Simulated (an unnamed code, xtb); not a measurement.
Stretching the C3–H4 bond in CH4Si (SMILES C[SiH]) (multiplicity 1 held, fragments rigid). Energies count from the point at 1.090 Å.
Geometry at that point (charge 0, multiplicity 1):
```xyz
6

Si    -0.443    -0.337     0.518
H     -1.430    -0.700    -0.591
C      0.771     0.544    -0.651
H      1.647     0.949    -0.144
H      0.256     1.359    -1.175
H      1.102    -0.149    -1.434
```

```tsv
level	energy at R = 3.488 Å (kcal/mol)	cost
GFN2-xTB	124.40	-
R-HF/cc-pV(D+d)Z	186.01	-
U-HF/cc-pV(D+d)Z	88.61	-
R-MP2/cc-pV(D+d)Z	147.02	-
U-MP2/cc-pV(D+d)Z	110.44	-
R-SCS-MP2/cc-pV(D+d)Z	139.89	-
U-SCS-MP2/cc-pV(D+d)Z	111.41	-
R-CCSD/cc-pV(D+d)Z	122.29	-
U-CCSD/cc-pV(D+d)Z	109.94	-
R-CCSD(T)/cc-pV(D+d)Z	98.37	-
U-CCSD(T)/cc-pV(D+d)Z	110.40	-
R-CCSDT/cc-pV(D+d)Z	110.47	-
R-CCSDT(Q)/cc-pV(D+d)Z	109.15	-
CASSCF(2,2)/cc-pV(D+d)Z	99.93	-
SC-NEVPT2 on CASSCF(2,2)/cc-pV(D+d)Z	109.22	×1
FIC-NEVPT4(SD) on CASSCF(2,2)/cc-pV(D+d)Z	109.67	×1
FIC-MRCISD on CASSCF(2,2)/cc-pV(D+d)Z	108.84	-
FIC-MRCISD+Q on CASSCF(2,2)/cc-pV(D+d)Z	109.59	×1
```

The rows run from 88.61 (U-HF/cc-pV(D+d)Z) to 186.01 kcal/mol (R-HF/cc-pV(D+d)Z). In cc-pV(D+d)Z the value moves U-HF 88.61, U-MP2 110.44, U-CCSD 109.94, U-CCSD(T) 110.40, a shift of 21.78 from U-HF to U-CCSD(T).

At this long bond, on a closed-shell reference, R-CCSD ends too high (122.29) and R-CCSD(T) too low (98.37, its perturbative triples overshoot), beside 109.15 from R-CCSDT(Q) and 109.59 kcal/mol from FIC-MRCISD+Q: both are failures of the method, not the bond's true energy.

Restricted levels (R-, RO-) in cc, def2 and unpolarised 6-31G sets keep to the state of the molecule at rest. U- levels take the lowest unrestricted solution at each point, which mixes spins at long bonds. Active spaces are followed from a long bond inwards. Curves can end on different states.

Cores are frozen in the correlated methods.

Doubts at one or more of the structures used: a restricted determinant that unrestricted orbitals would lower (R-HF/cc-pV(D+d)Z, R-MP2/cc-pV(D+d)Z, R-SCS-MP2/cc-pV(D+d)Z, R-CCSD/cc-pV(D+d)Z, R-CCSD(T)/cc-pV(D+d)Z, R-CCSDT/cc-pV(D+d)Z, R-CCSDT(Q)/cc-pV(D+d)Z); a spin-contaminated determinant (U-HF/cc-pV(D+d)Z, U-MP2/cc-pV(D+d)Z, U-SCS-MP2/cc-pV(D+d)Z, U-CCSD/cc-pV(D+d)Z, U-CCSD(T)/cc-pV(D+d)Z); other coupled-cluster roots lie near (R-CCSD/cc-pV(D+d)Z, R-CCSD(T)/cc-pV(D+d)Z, R-CCSDT/cc-pV(D+d)Z, R-CCSDT(Q)/cc-pV(D+d)Z); T1 above 0.05 (R-CCSD/cc-pV(D+d)Z, U-CCSD/cc-pV(D+d)Z, R-CCSD(T)/cc-pV(D+d)Z, U-CCSD(T)/cc-pV(D+d)Z, R-CCSDT/cc-pV(D+d)Z, R-CCSDT(Q)/cc-pV(D+d)Z).

Run with the unnamed code with Gaussian orbitals; xtb for the GFN methods. Each number belongs to the level named beside it. The GFN methods have no spin term and hold the electronic entropy of 300 K.

Costs are rough ratios of core time to FIC-NEVPT4(SD) on CASSCF(2,2)/cc-pV(D+d)Z (about 3 s over the structures, on one shared machine); a dash marks a level with no comparable run of its own.
